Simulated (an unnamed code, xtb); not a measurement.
# Isomers of C4H5FSSi in order of energy

4 gas-phase structures of C4H5FSSi, from a drawn sample of its isomers (lower ones may exist). Each was relaxed with GFN2-xTB:

A. `FC1=C[Si@@H](S)C=C1`, a singlet
B. `FC1=CC=C[Si@@H]1S`, a singlet
C. `F[Si@@H]1C=CC=C1S`, a singlet
D. `F[Si]1(S)C=CC=C1`, a singlet

Problem. Make a reasoned guess at their ranking by r2SCAN-D4/def2-SVP single-point energy.

Solution. Calculated order at r2SCAN-D4/def2-SVP: D (0.0), C (91.3), A (158.8), B (196.3) kJ/mol.

Energies above the lowest of each column, in kJ/mol; the last columns are at PBE-D3(BJ)/def2-SVP geometries and were run for some of them only (a dash: not run or not comparable):

```json
{"structure": "D", "GFN2-xTB": "0.0", "HF/STO-3G": "0.0", "r2SCAN-D4/def2-SVP": "0.0", "PBE-D3(BJ)/def2-SVP": "0.0", "CCSD(T)/def2-SVP + ΔMP2/def2-TZVPP": "0.0"}
{"structure": "C", "GFN2-xTB": "32.4", "HF/STO-3G": "60.2", "r2SCAN-D4/def2-SVP": "91.3", "PBE-D3(BJ)/def2-SVP": "88.8", "CCSD(T)/def2-SVP + ΔMP2/def2-TZVPP": "100.2"}
{"structure": "A", "GFN2-xTB": "118.2", "HF/STO-3G": "44.1", "r2SCAN-D4/def2-SVP": "158.8", "PBE-D3(BJ)/def2-SVP": "156.0", "CCSD(T)/def2-SVP + ΔMP2/def2-TZVPP": "191.8"}
{"structure": "B", "GFN2-xTB": "135.0", "HF/STO-3G": "59.7", "r2SCAN-D4/def2-SVP": "196.3", "PBE-D3(BJ)/def2-SVP": "–", "CCSD(T)/def2-SVP + ΔMP2/def2-TZVPP": "–"}
```

Every level run on D puts it lowest or level with the lowest. Flexible structures stand in one conformer each, not always the lowest. Frequencies (GFN2-xTB) were run for A, C, D alone. The ΔMP2 step shifts differences by up to 15.7 kJ/mol, which makes them less sure. ΔMP2 is the change of the MP2 energy from the smaller to the larger basis.

Over these structures GFN2-xTB departs from r2SCAN-D4/def2-SVP by 20.1 kJ/mol on average once a common shift is removed. The r2SCAN-D4/def2-SVP energy: about 1.6 s on a shared host (unnamed code).

Hardware for the timed runs behind this: 2 threads of Intel Xeon 6975P-C (Granite Rapids). The machines were shared with other jobs. The unnamed code was a development build.
